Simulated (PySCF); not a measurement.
Two species compared at the same levels of theory.

First species: C4H8ClFO2S.
SMILES with atom numbers: `[CH3:1][C:2]([CH3:3])([CH2:4][F:5])[S:6](=[O:7])(=[O:8])[Cl:9]` (hydrogens: H10, H11, H12 on C1; H13, H14, H15 on C3; H16, H17 on C4)

Structure used (GFN2-xTB), in Å, numbered top down from 1:
```xyz
17
C4H8ClFO2S angstrom
C     -0.824    1.229   -0.501
C     -0.160   -0.044   -0.034
C     -0.691   -0.604    1.263
C     -0.070   -1.095   -1.133
F     -1.326   -1.522   -1.481
S      1.611    0.349    0.238
O      2.297   -0.778    0.785
O      2.166    0.985   -0.913
Cl     1.536    1.753    1.701
H     -0.243    1.671   -1.309
H     -0.891    1.947    0.313
H     -1.827    1.016   -0.866
H     -1.679   -1.036    1.106
H     -0.764    0.177    2.017
H     -0.022   -1.381    1.629
H      0.393   -0.681   -2.034
H      0.487   -1.972   -0.790
```

Second species: C5H6F2Si.
Geometry (GFN2-xTB, Å), atoms numbered from 1 in this order:
```
atom  x, y, z in Å
F1     2.4589   -1.4023    0.0794
C2     2.0568   -0.1412   -0.2967
C3     0.5924    0.0151   -0.1060
C4    -0.1015    1.1275   -0.3657
F5     0.4606    2.2632   -0.8407
C6    -1.5338    1.1217   -0.1260
C7    -2.0242   -0.0301    0.3450
Si8   -0.6246   -1.2868    0.5366
H9     2.6283    0.5674    0.3164
H10    2.3476   -0.0192   -1.3482
H11   -2.1031    2.0152   -0.3333
H12   -3.0703   -0.1580    0.5629
H13   -0.7365   -2.4253   -0.3701
H14   -0.3512   -1.6476    1.9243
```

Levels: PBE0/pcSseg-1 for dipole moment, HOMO energy, LUMO energy and HOMO–LUMO gap; GFN2-xTB for rotational constant A and rotational constant C. Geometries: GFN2-xTB. Each species is one conformer at its optimised geometry, gas phase, non-relativistic unless stated. Electronic properties by PySCF.

The conformers computed, where there is a choice (atom-mapped SMILES and torsion angles):
- `[CH3:1][C:2]([CH3:3])([CH2:4][F:5])[S:6](=[O:7])(=[O:8])[Cl:9]`: C1–C2–C4–F5 -66°, C1–C2–S6–O7 175°
- `[F:1][CH2:2][C:3]1=[C:4]([F:5])[CH:6]=[CH:7][SiH2:8]1`: F1–C2–C3–C4 179°

**Question.** Which has the higher rotational constant A?

**Answer.** The second: 2.202 GHz against 1.974 GHz, a difference of 0.228 GHz.

**Question.** Which has the higher HOMO–LUMO gap?

**Answer.** The first: 7.62 eV against 5.07 eV, a difference of 2.55 eV.

**Question.** Which has the higher LUMO energy?

**Answer.** The first: -1.55 eV against -1.70 eV, a difference of 0.15 eV.

**Question.** Which has the higher dipole moment?

**Answer.** The first: 3.00 D against 1.47 D, a difference of 1.53 D.

**Question.** Which has the higher HOMO energy?

**Answer.** The second: -6.77 eV against -9.17 eV, a difference of 2.40 eV.

**Question.** Which has the higher rotational constant C?

**Answer.** The second: 0.941 GHz against 0.812 GHz, a difference of 0.129 GHz.

On the first: In atomic units the dipole is 1.18 e·bohr (1 au = 2.5417 D).

On the second: The dipole equals about 4.9 × 10⁻³⁰ C·m (1 D = 3.33564 × 10⁻³⁰ C·m).

Cost: of two timed runs behind this (PBE0/pcSseg-1 NMR shielding; inputs of 14 to 17 atoms), the shorter took 21 s of wall time and the longer 2.4 min, on one thread (processor not recorded).
